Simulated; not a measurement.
The numbers below are computed, except where a source is named.
Correlation energies from several functionals, in hartree. Species: Mc [Rn] 5f14 6d10 7s2 7p3; Cu [Ar] 3d10 4s1. Code: a radial shooting solver on a logarithmic mesh with Libxc functionals. Model: non-relativistic Kohn-Sham, PBE, spin-polarised, spherical densities, point nucleus. Every spin shell is full or empty, so the densities are truly spherical. Functionals are evaluated on that one density, not self-consistently.

functional,Mc,Cu
PW92,-12.518,-2.5436
VWN5,-12.566,-2.5558
PZ,-12.535,-2.5387
Wigner,-6.1785,-1.5138
PBEsol,-8.4608,-1.5388
PW91,-8.1368,-1.4562
AM05,-11.885,-2.3404
OP (B88),-6.3060,-1.3182
revTPSS,-7.6634,-1.3666
B95,-9.5406,-1.5987

Timing: of two timed runs behind this, the shorter needed 0.22 s of wall time and the longer 0.41 s, on one thread (processor not recorded).
